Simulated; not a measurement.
Cost and result for the atomization energy of `C[O][SnH]([NH2])[O]C` (15 atoms, 14 bonds).

Cartesian coordinates in Å:
```
C 1.511 -2.026 -0.811
O 1.778 -0.724 -0.343
Sn 0.425 0.265 0.660
N 0.833 2.225 0.576
O -1.174 -0.061 -0.421
C -2.393 0.552 -0.084
H 0.600 -2.071 -1.419
H 1.413 -2.750 0.010
H 2.354 -2.341 -1.433
H 0.217 -0.285 2.262
H 1.430 2.561 1.321
H 1.236 2.513 -0.307
H -2.320 1.647 -0.058
H -2.778 0.214 0.889
H -3.133 0.282 -0.843
```

The species carries charge 0 and has multiplicity 1. Correlated methods include outer-core shells of Sn, which these sets cover unevenly. Sn takes the def2 core potential. All single points use the PBE0-D4/def2-TZVP geometry. It is one conformer, not always the lowest. Program: an electronic-structure code. All runs use 2 threads of an AMD EPYC 7R13 on a shared host and a share of an NVIDIA H100 80 GB. Times are those of one run each, without the atoms' runs, and a repeat can differ threefold. Electronic energies, without spin–orbit coupling; frozen cores. CCSD(T)/CBS adds CCSD(T) − MP2 in def2-TZVPP to the MP2 limit, and its time is that of the two runs behind it. T1 = 0.013. With those shells the extrapolation isn't a true limit. B3LYP takes the VWN-RPA correlation (the form of Gaussian; ORCA's B3LYP/G).

CCSD(T)/CBS is a level of theory with its own doubt, some kJ/mol a heavy atom from the limit and from the frozen cores, so smaller differences don't rank the functionals.

```csv
level,functions,wall time,atomization (kJ/mol),difference from CCSD(T)/CBS,per bond
r2SCAN-D4/def2-TZVPP (with forces),331,5.5 s,5229.3,-44.4,-3.2
PBE-D4/def2-TZVPP (with forces),331,6.5 s,5338.6,64.9,4.6
PBE0-D4/def2-TZVPP,331,7 s,5212.3,-61.4,-4.4
ωB97X-V/def2-TZVPP,331,7.5 s,5264.5,-9.2,-0.7
B3LYP-D4/def2-TZVPP (with forces),331,8.5 s,5234.6,-39.1,-2.8
B2PLYP/def2-TZVPP,331,9.5 s,5177.0,-96.7,-6.9
MP2/def2-QZVPP,637,10 s,5270.2,-3.5,-0.3
ωB97M-V/def2-TZVPP (with forces),331,14 s,5247.6,-26.1,-1.9
CCSD(T)/def2-TZVPP,331,24 s,5109.2,-164.5,-11.8
CCSD(T)/CBS(def2),–,34 s,5273.7,0.0,0.0
```

In def2-TZVPP, CCSD(T) changes the Hartree–Fock value by +1507.6 kJ/mol (the triples alone add +87.2 kJ/mol) and MP2 changes it by +1569.8 kJ/mol; breaking electron pairs costs correlation energy, which Hartree–Fock lacks. The D4 term adds +47.9 kJ/mol with B3LYP and +25.6 kJ/mol with PBE0; it sums over pairs of atoms, weighted by their polarisabilities, and B3LYP, whose exchange is more repulsive, gets the larger term. From PBE to PBE0 (25 % exact exchange), in def2-TZVPP and without D4, the atomization energy moves by −122.0 kJ/mol: exact exchange takes away binding that semilocal exchange gives to molecules.

Spin–orbit coupling would lower the free Sn atoms strongly, and the atomization energy with them, by more than many differences here. For some Ge, Se and Sn compounds the MP2-based and the directly extrapolated limit differ by 10 to 25 kJ/mol.
